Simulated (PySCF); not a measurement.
# NMR parameters of Ga(NH2tBu)H3

Ga(NH2tBu)H3, C4H14GaN, point group C1.

Bonds: Ga1-N2, N2-C3, C3-C4, C3-C5, C3-C6. Ga1 carries H18, H19, H20; N2 carries H7, H8; C4 carries H9, H10, H11; C5 carries H12, H13, H14; C6 carries H15, H16, H17.

GIAO calculations in PySCF 2.14.0 with density-fitted response routines on the PBE0-D3(BJ)/def2-SVP structure: isolated species, non-relativistic, equivalent atoms averaged; basis pcSseg-1 (pcSseg-2 on Ga).

**Question.** Give the isotropic shieldings (ppm) with B3LYP, PBE, PBE0.

**Answer.** 
```csv
atoms,environment,B3LYP,PBE,PBE0
Ga1,"Ga bonded to N, 3 H",1521,1486,1547
N2,"nitrogen bonded to C, Ga, 2 H",177.9,176.3,185.1
C3,"carbon bonded to 3 C, N",127.5,127.4,134.6
C4/C5/C6,"carbon bonded to C, 3 H",147.2,148.1,153.0
H18/H19/H20,hydrogen on a Ga bonded to N,27.16,26.76,27.02
H7/H8,"hydrogen on a nitrogen bonded to C, Ga",29.69,29.39,29.60
H9/H10/H11/H12/H13/H14/H15/H16/H17,hydrogen on a carbon bonded to C,30.08,29.88,29.97
HOMO–LUMO gap (eV),–,7.06,5.49,7.54
```

**Question.** And the chemical shifts, against references computed in the same way?

**Answer.** 
```tsv
atoms	nucleus, reference	B3LYP	PBE	PBE0
Ga1	71Ga, [Ga(H2O)6]3+	278	261	270
N2	15N, NH3	85.6	88.8	80.6
C3	13C, TMS	51.7	52.6	49.8
C4/C5/C6	13C, TMS	32.0	32.0	31.4
H18/H19/H20	1H, TMS	4.22	4.43	4.25
H7/H8	1H, TMS	1.69	1.81	1.66
H9/H10/H11/H12/H13/H14/H15/H16/H17	1H, TMS	1.30	1.31	1.29
```

**Question.** Which part of the shielding of Ga1 depends on the functional?

**Answer.** Diamagnetic: B3LYP 2640, PBE 2640, PBE0 2640 ppm; paramagnetic: B3LYP -1118, PBE -1154, PBE0 -1093 ppm. The diamagnetic part, set mainly by inner electrons, hardly moves; the paramagnetic part goes with low-lying magnetically allowed excitations and carries the spread.

**Question.** What couplings does PBE/pcJ-1 (pcSseg-1 on Ga) (spin–dipole term only in couplings to heteroatoms) give?

**Answer.** 1J(C4,H9) = 122.1, 1J(N2,H7) = -61.3, 1J(C3,C4) = 32.0, 2J(H18,H19) = 14.1, 2J(H9,H10) = -12.4, 2J(H7,H8) = -10.3, 2J(N2,H18) = -4.1, 2J(C3,H9) = -2.7, 2J(C4,C5) = 2.4, 3J(C4,H12) = 4.4, 3J(C4,H7) = 3.7, 3J(N2,H9) = -2.7 Hz (averaged over equivalent pairs; isotopes 13C, 1H, 15N).

Relativistic effects, spin–orbit coupling among them, are left out; they matter for Ga and for the light atoms bonded to it. Experimental scales use liquid or dissolved standards, which lie at an offset from isolated NH3 (liquid NH3: subtract about 20 ppm).

Wall-clock times with 20 atoms in the input: B3LYP/pcSseg-1 Ga:pcSseg-2 NMR shielding, 96 s; PBE0/pcSseg-1 Ga:pcSseg-2 NMR shielding, 2.6 min; PBE/pcSseg-1 Ga:pcSseg-2 NMR shielding, 2.6 min; PBE/pcJ-1 Ga:pcSseg-1 indirect spin-spin coupling, 3.5 min. They ran on one thread of Intel Xeon at 2.5 GHz. This isn't a like-for-like benchmark. The hosts were shared with other jobs.
